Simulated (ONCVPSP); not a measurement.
# Debugging a pseudopotential input (einsteinium, ONCVPSP 4.0.1)

Command:

```bash
oncvpsp.x < Es.dat > Es.out
```

Input:

```
# ATOM AND REFERENCE CONFIGURATION
# atsym  z   nc   nv     iexc    psfile
  Es 99.00   13    4        4      upf
#
#   n    l    f
    1    0    2.00
    2    0    2.00
    2    1    6.00
    3    0    2.00
    3    1    6.00
    3    2   10.00
    4    0    2.00
    4    1    6.00
    4    2   10.00
    4    3   14.00
    5    0    2.00
    5    1    6.00
    5    2   10.00
    5    3   11.00
    6    0    2.00
    6    1    6.00
    7    0    1.50
#
# PSEUDOPOTENTIAL AND OPTIMIZATION
# lmax
    3
#
#   l,   rc,      ep,       ncon, nbas, qcut
    0    2.15    0.00    4    7    7.30
    1    1.65    0.00    4    7    5.70
    2    1.95    0.15    3    7    5.00
    3    0.95    0.00    4    8   11.60
#
# LOCAL POTENTIAL
# lloc, lpopt,  rc(5),   dvloc0
    4    0    0.90    0.00
#
# VANDERBILT-KLEINMAN-BYLANDER PROJECTORs
# l, nproj, debl
    0    3    2.40
    1    2    1.50
    2    2    1.10
    3    1    1.90
#
# MODEL CORE CHARGE
# icmod, fcfact, rcfact
    3    4.00    1.60
#
# LOG DERIVATIVE ANALYSIS
# epsh1, epsh2, depsh
   -4.00    5.00    0.02
#
# OUTPUT GRID
# rlmax, drl
    6.00    0.01
#
# TEST CONFIGURATIONS
# ncnf
    4
# nvcnf
#   n    l    f
    4
    5    3   11.00
    6    0    2.00
    6    1    6.00
    7    0    2.00
#
    4
    5    3   11.00
    6    0    2.00
    6    1    6.00
    7    0    1.00
#
    4
    5    3   11.00
    6    0    2.00
    6    1    6.00
    7    0    0.00
#
    4
    5    3   11.00
    6    0    2.00
    6    1    5.00
    7    0    2.00
#
```

This is an input that runs to its end, with one change: lpopt set to 0. The unchanged file is no sound one. Note: ghosts flagged at negative energy: s at -244.2 eV, p at -23.9 eV; GHOST(+) flagged for d at 65.9 eV. A true bound ghost makes a file unfit for plane-wave use.

Task: How does the run end?

Result: The program refuses the input: "test_data: must have 1 <= lpopt <= 5".

```
ONCVPSP  (Optimized Norm-Conservinng Vanderbilt PSeudopotential)
scalar-relativistic version 4.0.1

test_data: must have 1 <= lpopt <= 5
ERROR: test_data found   1 ERROR; stopping
```
